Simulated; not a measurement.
**Telling isomers of ClGeH5N2 apart by their spectra**

These gas-phase data were calculated for one isomer of ClGeH5N2 at B3LYP-D3(BJ)/def2-SVP (harmonic, unscaled wavenumbers; equilibrium rotational constants with average atomic masses):

| Property | Result |
| --- | --- |
| rotational constants | 4.967, 2.497, 1.778 GHz |
| all wavenumbers above 1500 cm⁻¹ | 3551, 3537, 3432, 2165, 2147, 1658 |

Candidates:

(1) `[NH]=[Ge@H-]([NH3+])[Cl]`, a singlet
(2) `N[NH][GeH2][Cl]`, a singlet
(3) `[NH2][GeH]([NH2])[Cl]`, a singlet

Q: Which candidate do the data belong to?

A: Candidate (2). 3 modes lie between 3250 and 3800 cm⁻¹, one for each N–H bond, while (1) has 4, (3) has 4.

The same quantities for all candidates:

|  | rotational constants (GHz) | wavenumbers above 1500 cm⁻¹ | E above the lowest, B3LYP-D3(BJ)/def2-SVP (kcal/mol) |
| --- | --- | --- | --- |
| (1) | 5.358, 2.537, 2.048 | 3578, 3532, 3526, 3395, 2055, 1607, 1582 | 39.0 |
| (2) | 4.967, 2.497, 1.778 | 3551, 3537, 3432, 2165, 2147, 1658 | 40.2 |
| (3) | 5.333, 2.689, 2.075 | 3631, 3621, 3533, 3529, 2176, 1553, 1537 | 0.0 |

Harmonic stretches to hydrogen usually lie a few per cent above observed fundamentals. Each candidate is one conformer. Programs: an electronic-structure code.

Timing: 6 timed runs behind this (inputs of 9 atoms) took 29 to 98 s of wall time each (median 80 s), on 2 threads of Arm Neoverse V1. Launch command: `dft run input.yaml --threads 2 --pin off --max-ram 4350MiB --events-out events.jsonl --progress --plain --runs-dir runs`. The hosts were shared, and the program was a development build.
